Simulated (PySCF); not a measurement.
def2 core potentials replace the inner electrons of Sn. The geometry has C3v symmetry (within 0.05 Å) and had no frequency check at the DFT level, so a distortion to lower symmetry isn't ruled out.

Delta-SCF ions had no search for a lower state. Excitations are Tamm–Dancoff values on a coarser integration grid. The basis has no diffuse functions, so Rydberg states are missing or too high.

## [(CF3Sn)3O(OH)3(HCO2)3]+ (charge 1, multiplicity 1)

Method: PBE-D3(BJ)/def2-SVP // PBE0-D3(BJ)/def2-SVP (PySCF).

```
Property                                                         Value
--------------------------------------  ------------------------------
HOMO                                                         -10.60 eV
LUMO                                                          -6.03 eV
HOMO–LUMO gap                                                  4.57 eV
S1 excitation (TDA)                                            4.82 eV
S1 oscillator strength                                           0.001
T1 excitation (TDA)                                            4.44 eV
S1–T1 gap (TDA)                                                0.38 eV
vertical electron affinity (Delta-SCF)                         4.05 eV
total energy                                             -2522.7735 Ha
cost                                    around 40 core-minutes (rough)
```

```xyz
34

Sn     1.8932     0.0315     0.0363
Sn    -0.9731     1.6228     0.0313
Sn    -0.9183    -1.6549     0.0292
O      0.0022     0.0003    -0.7466
O      0.8367     1.5094     1.1666
H      1.2064     2.1770     1.7590
O      2.1906     1.6073    -1.3965
O      0.2103     2.7061    -1.4004
C      1.3891     2.4952    -1.7856
H      1.7741     3.1864    -2.5600
O     -1.7288    -0.0297     1.1610
H     -2.4976    -0.0423     1.7458
O     -2.4816     1.0916    -1.4064
O     -2.4432    -1.1728    -1.4084
C     -2.8482    -0.0468    -1.7963
H     -3.6372    -0.0595    -2.5729
O      0.8865    -1.4821     1.1640
H      1.2736    -2.1311     1.7656
O      0.3015    -2.6969    -1.4027
O      2.2435    -1.5315    -1.3981
C      1.4727    -2.4464    -1.7871
H      1.8815    -3.1245    -2.5609
C      3.8793     0.0633     0.9645
F      4.8417     0.0907     0.0667
F      4.0156    -1.0210     1.7214
F      3.9719     1.1387     1.7404
C     -1.9980     3.3275     0.9534
F     -1.1296     3.9917     1.7095
F     -2.9759     2.8702     1.7293
F     -2.5036     4.1437     0.0526
C     -1.8880    -3.3930     0.9488
F     -1.0133    -3.9993     1.7458
F     -2.3209    -4.2493     0.0472
F     -2.9133    -2.9727     1.6833
```
Charge +1, spin multiplicity 1.
